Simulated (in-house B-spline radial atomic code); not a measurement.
Configurations of the francium ion Fr⁺, with energies counted from [Xe] 4f14 5d10 6s2 6p6. Level of theory: Dirac-Hartree-Fock, average of configuration, Fermi nucleus of rms radius 5.6951 fm; calculated with a B-spline radial code for spherical atoms. Energies include first-order Breit, QED and recoil terms.

Occupations are held fixed; configurations that lie above the ionisation limit could autoionise.

| configuration | E - E(ref) (eV) | highest orbital | its <r> (bohr) |
| --- | --- | --- | --- |
| [Xe] 4f14 5d10 6s1 6p6 9p1 | 38.508 | 9p3/2 | 18.23 |
| [Xe] 4f14 5d10 6s1 6p6 8g1 | 39.89 | 8g7/2 | 42.96 |
| [Xe] 4f14 5d10 6s1 6p6 9g1 | 40.069 | 9g7/2 | 55.71 |
| [Kr] 4d10 4f14 5s2 5p5 5d10 6s2 6p6 7s1 | 160.03 | 7s1/2 | 4.565 |
| [Kr] 4d10 4f14 5s2 5p5 5d10 6s2 6p6 6d1 | 161.58 | 6d5/2 | 3.878 |
| [Kr] 4d10 4f14 5s2 5p5 5d10 6s2 6p6 9s1 | 166.65 | 9s1/2 | 15.18 |
| [Kr] 4d10 4f14 5s2 5p5 5d10 6s2 6p6 7g1 | 168.25 | 7g7/2 | 31.73 |
| [Kr] 4d10 4f14 5s2 5p5 5d10 6s2 6p6 10f1 | 168.63 | 10f7/2 | 51.93 |
| [Kr] 4d10 4f14 5s2 5p5 5d10 6s2 6p6 10g1 | 168.82 | 10g7/2 | 69.96 |
| [Kr] 4d9 4f14 5s2 5p6 5d10 6s2 6p6 8p1 | 593.28 | 8p3/2 | 11.32 |
| [Kr] 4d9 4f14 5s2 5p6 5d10 6s2 6p6 8g1 | 596.01 | 8g7/2 | 42.97 |

Order these further configurations by energy, lowest first.
A. [Xe] 4f14 5d10 6s1 6p6 8f1
B. [Xe] 4f13 5d10 6s2 6p6 9p1
C. [Kr] 4d10 4f14 5s2 5p5 5d10 5g1 6s2 6p6
D. [Xe] 4f14 5d10 6s2 6p5 9s1
E. [Xe] 4f14 5d9 6s2 6p6 10g1

D (18.82 eV), A (39.543 eV), E (69.91 eV), C (167.19 eV), B (264.48 eV).

How far above the reference does [Xe] 4f14 5d10 6s2 6p5 8d1 lie?

19.144 eV; its least bound orbital is 8d5/2 with <r> = 16.09 bohr.

How far above the reference does [Xe] 4f14 5d10 6s2 6p5 6g1 lie?

19.985 eV; its least bound orbital is 6g7/2 with <r> = 21.98 bohr.

How far above the reference does [Kr] 4d9 4f14 5s2 5p6 5d10 6s2 6p6 10g1 lie?

596.32 eV; its least bound orbital is 10g7/2 with <r> = 69.96 bohr.

One of these lies 265.9 eV from the reference. Which?
A. [Kr] 4d10 4f14 5s2 5p5 5d10 6s2 6p6 8f1
B. [Xe] 4f14 5d9 6s2 6p6 6g1
C. [Xe] 4f14 5d9 6s2 6p6 9s1
D. [Xe] 4f13 5d10 6s2 6p6 8g1

D.

Run times: 21 timed runs behind this took 1.4 to 8.5 s of wall time each (median 4 s), on one thread (processor not recorded).
